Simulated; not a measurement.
Reactions of C2H6SeSi (`C=C([SiH3])[SeH]`).

Calculated with an electronic-structure code (gas phase, PBE0-D4/def2-TZVP geometries, no zero-point term in ΔE). CCSD(T)/CBS adds triple-zeta CCSD(T) − MP2 to the extrapolated MP2 energy (def2 sets, frozen cores). This one scheme is used for every species. For Ge, Se outer-core shells are correlated without core-valence functions, which leaves a few kJ/mol of doubt a bond. Scalar relativity is left out up to krypton. One conformer a species, not always the lowest. Close contacts that the SMILES don't draw, and that count in the energies: Se···Si 2.70 Å in `C1[SiH2]C[Se]1`.

Problem. Order these by ΔE at CCSD(T)/CBS, lowest first. (Estimate.)
A. `C=C([SiH3])[SeH]` → `C1[SiH2]C[Se]1`
B. `C=C([SiH3])[SeH]` + H–F → `C=C(F)[SeH]` + SiH₄
C. `C=C([SiH3])[SeH]` + `[CH3][GeH2][F]` → `[CH3][GeH]([F])[SeH]` + `C=C[SiH3]`
D. `C=C([SiH3])[SeH]` + PH₃ → `P[SeH]` + `C=C[SiH3]`
E. `C=C([SiH3])[SeH]` → `[SeH]C1C[SiH2]1`
F. `C=C([SiH3])[SeH]` + CH₃OH → `C=C([SiH3])OC` + H₂Se
G. `C=C([SiH3])[SeH]` + `Cl[CH2][GeH3]` → `Cl[CH2][GeH2][SeH]` + `C=C[SiH3]`
H. `C=C([SiH3])[SeH]` + `C[CH2][AlH2]` → `C[CH2][AlH][SeH]` + `C=C[SiH3]`

Solution. H (-1.77 eV), C (-1.04 eV), G (-0.94 eV), A (-0.73 eV), D (-0.49 eV), F (+0.16 eV), E (+0.44 eV), B (+0.93 eV).

Largest T1 diagnostic: 0.013, for PH₃.

Wall times of runs on species here (2 to 13 atoms): PBE0-D4/def2-TZVP relaxation (18 runs), 0.76 to 57 s each; PBE0-D4/def2-TZVP vibrational analysis (13 runs), 1.2 s to 3 min each. They ran on 2 to 4 threads of various AMD EPYC, Arm Neoverse and Intel Xeon processors (where recorded). Some hosts were shared, and the program was a development build.
